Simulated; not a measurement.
# Molecular dynamics of C$_{5}$H$_{9}$NS

Input file:

```yaml
crystal:
  periodic: [false, false, false]
  atoms:
    - { symbol: C, position_ang: [0.221211, -3.422219, -1.421488] }
    - { symbol: C, position_ang: [0.362049, -2.207482, -0.877041] }
    - { symbol: S, position_ang: [1.558476, -1.808094, 0.372245] }
    - { symbol: C, position_ang: [1.160643, -0.087862, 0.585474] }
    - { symbol: "N", position_ang: [0.214624, 0.509143, -0.104219] }
    - { symbol: C, position_ang: [0.057566, 1.97667, 0.277476] }
    - { symbol: C, position_ang: [-1.351458, 2.198645, 0.891529] }
    - { symbol: H, position_ang: [-0.536564, -3.604904, -2.18903] }
    - { symbol: H, position_ang: [0.843137, -4.27624, -1.134906] }
    - { symbol: H, position_ang: [-0.256574, -1.340573, -1.157186] }
    - { symbol: H, position_ang: [1.801726, 0.394681, 1.35126] }
    - { symbol: H, position_ang: [0.840286, 2.320464, 0.984423] }
    - { symbol: H, position_ang: [0.147531, 2.566132, -0.656211] }
    - { symbol: H, position_ang: [-1.452412, 1.637512, 1.831074] }
    - { symbol: H, position_ang: [-1.50802, 3.267087, 1.099016] }
    - { symbol: H, position_ang: [-2.125322, 1.854341, 0.191984] }
basis:
  gaussian: { orbitals: STO-3G }
hamiltonian:
  xc: r2scan
  dispersion: d4
md:
  timestep: 3.0
  n_steps: 40
  ensemble: nve
  temperature: 500.0
  initial_velocities: maxwell_boltzmann
  seed: 983626
```

Launched with:

```bash
$ dft run input.yaml --threads 1 --pin off --max-ram 2048MiB --backend cpu --events-out ev --progress --plain --runs-dir out
```

It starts from a relaxed structure.

Output, in part (warnings, step lines):

```
WARN: mean field -17391.10743318 eV, -639.1114100535 hartree, gradient 5.6e-6 eV, S^2 0.000000; 0 other end points of the search recorded, 0 dependent functions left out; starts or descents were cut at the limit of passes or no minimum was shown, so a lower state may exist
WARN: mean field -17390.89834301 eV, -639.1037261313 hartree, gradient 2.1e-6 eV, S^2 0.000000; 0 other end points of the search recorded, 0 dependent functions left out; starts or descents were cut at the limit of passes or no minimum was shown, so a lower state may exist
md step     0: t =     0.00 fs  T =   500.0 K  F+E_penalty+E_count = -17448.68790741 eV  E_kin = 0.904820 eV  conserved = -17447.78308742 eV  (25 SCF iters)
md step    14: t =    42.00 fs  T = 2707331.4 K  F+E_penalty+E_count = -17398.96852334 eV  E_kin = 4899.295125 eV  conserved = -12499.67339832 eV  (4989 SCF iters)
md step    15: t =    45.00 fs  T = 2702738.7 K  F+E_penalty+E_count = -17391.18527778 eV  E_kin = 4890.984000 eV  conserved = -12500.20127761 eV  (894 SCF iters)
md step    16: t =    48.00 fs  T = 2702493.8 K  F+E_penalty+E_count = -17390.96436158 eV  E_kin = 4890.540802 eV  conserved = -12500.42355979 eV  (761 SCF iters)
[... lines left out ...]
Error: SIGTERM received: run cancelled behind 1721 evaluations of the mean field
```

The steps, from the saved trajectory:

```
time (fs)    T (K)  potential energy less start (eV)  conserved less start (meV/atom)
        0      500                             0.000                             0.00
        3      320                             0.758                            26.99
        6      170                             1.662                            66.55
        9      268                             1.905                            92.88
       12      503                             1.072                            67.33
       15     2041                             4.136                           432.76
       18     8783                            10.751                          1608.73
       21    10674                            18.147                          2284.83
       24    27061                            18.369                          4152.21
       27    29641                            23.881                          4788.43
       30    42264                            38.037                          7100.99
       33    39779                            40.315                          6962.20
       36    40366                            39.142                          6955.33
       39   664571                            93.312                         80940.10
       42  2707331                            49.719                        309256.86
       45  2702739                            57.503                        309223.86
       48  2702494                            57.724                        309209.97
```

The run was cut off at its time limit. The conserved energy changed by up to 310000 meV per atom, so the integration failed: the time step of 3 fs is too long for the fastest motions that this run met, and the later frames carry no physical meaning.

Parted: C1–H8 1.09 → 6.97 Å, N5–C6 1.52 → 5.99 Å, C6–C7 1.55 → 6.18 Å, C6–H12 1.11 → 90.47 Å, C6–H13 1.11 → 23.03 Å, C7–H14 1.10 → 7.67 Å. It ends as C + C + C3H3NS + H + H + H + H + H + H. Pairs count as bonded within 1.25 times the sum of covalent radii (0.12 Å more for H–H).

Last frame:

```xyz
16
Properties=species:S:1:pos:R:3
C 0.338 -3.403 -1.227
C 0.395 -2.201 -0.876
S 1.575 -1.872 0.476
C 1.435 -0.128 0.438
N 0.650 0.463 -0.339
C -3.923 -1.955 -3.365
C -1.396 1.135 1.353
H -4.086 -4.617 -6.473
H 0.733 -4.363 -1.022
H -0.091 -1.130 -1.183
H 2.241 0.136 1.125
H 49.202 39.938 56.702
H 3.013 15.253 -17.011
H -2.817 4.444 8.129
H -3.519 17.719 3.432
H -10.585 -2.167 -6.095
```

Time of the run: 28 min on 1 thread of Intel(R) Xeon(R) 6975P-C (Granite Rapids), with other jobs on the host, peak memory 0.17 GiB.
